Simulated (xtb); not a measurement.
xtb input (GFN2-xTB):

```bash
xtb mol.xyz --gfn 2 --sp --chrg -1 --uhf 0
```
mol.xyz:
```
4

C     -0.47162423     0.09897286     0.04953549
N      0.72987879    -0.15316896    -0.07666040
H     -1.32838249    -0.67059574     0.14103533
H     -0.95102367     1.14894128     0.09837455
```

End of the output:

```
         :::::::::::::::::::::::::::::::::::::::::::::::::::::
         ::                     SUMMARY                     ::
         :::::::::::::::::::::::::::::::::::::::::::::::::::::
         :: total energy              -6.152034876158 Eh    ::
         :: gradient norm              0.059738324485 Eh/a0 ::
         :: HOMO-LUMO gap              2.501563293448 eV    ::
         ::.................................................::
         :: SCC energy                -6.226886830220 Eh    ::
         :: -> isotropic ES            0.173661815784 Eh    ::
         :: -> anisotropic ES          0.008179132619 Eh    ::
         :: -> anisotropic XC          0.012687341992 Eh    ::
         :: -> dispersion             -0.001598895939 Eh    ::
         :: repulsion energy           0.074851954062 Eh    ::
         :: add. restraining           0.000000000000 Eh    ::
         :: total charge              -1.000000000000 e     ::
         :::::::::::::::::::::::::::::::::::::::::::::::::::::

           -------------------------------------------------
          |                Property Printout                |
           -------------------------------------------------

    * Orbital Energies and Occupations

         #    Occupation            Energy/Eh            Energy/eV
      -------------------------------------------------------------
         1        2.0000           -0.3234595              -8.8018
         2        2.0000           -0.2686881              -7.3114
         3        2.0000           -0.2269401              -6.1754
         4        2.0000           -0.1499691              -4.0809
         5        2.0000           -0.1098680              -2.9897
         6        2.0000           -0.0181171              -0.4930 (HOMO)
         7                          0.0738136               2.0086 (LUMO)
         8                          0.3208640               8.7312
         9                          0.4206834              11.4474
        10                          0.9056928              24.6452
      -------------------------------------------------------------
                  HL-Gap            0.0919308 Eh            2.5016 eV
             Fermi-level            0.0278483 Eh            0.7578 eV

     #   Z          covCN         q      C6AA      α(0)
     1   6 C        2.730     0.090    25.987     8.346
     2   7 N        0.910    -0.681    39.490     9.089
     3   1 H        0.910    -0.204    11.144     5.222
     4   1 H        0.910    -0.204    11.144     5.222

 Mol. C6AA /au·bohr⁶  :        325.087678
 Mol. C8AA /au·bohr⁸  :       6403.287005
 Mol. α(0) /au        :         27.878541

Wiberg/Mayer (AO) data.
largest (>0.10) Wiberg bond orders for each atom
Note: The following floating-point exceptions are signalling: IEEE_DENORMAL
normal termination of xtb

 ---------------------------------------------------------------------------
     #   Z sym  total        # sym  WBO       # sym  WBO       # sym  WBO
 ---------------------------------------------------------------------------
     1   6 C    3.943 --     2 N    2.199     4 H    0.872     3 H    0.872
     2   7 N    2.359 --     1 C    2.199
     3   1 H    0.958 --     1 C    0.872
     4   1 H    0.958 --     1 C    0.872
 ---------------------------------------------------------------------------

Topologies differ in total number of bonds
Writing topology from bond orders to xtbtopo.mol

molecular dipole:
                 x           y           z       tot (Debye)
 q only:       -0.140       0.029       0.015
   full:       -0.755       0.158       0.079       1.970
molecular quadrupole (traceless):
                xx          xy          yy          xz          yz          zz
 q only:       -2.481       0.606       0.259       0.500      -0.061       2.222
  q+dip:       -2.264       0.624       0.565       0.421      -0.064       1.699
   full:       -2.901       0.707       0.293       0.586      -0.071       2.608

           -------------------------------------------------
          | TOTAL ENERGY               -6.152034876158 Eh   |
          | GRADIENT NORM               0.059738324485 Eh/α |
          | HOMO-LUMO GAP               2.501563293448 eV   |
           -------------------------------------------------

------------------------------------------------------------------------
------------------------------------------------------------------------
 total:
 SCF:
```
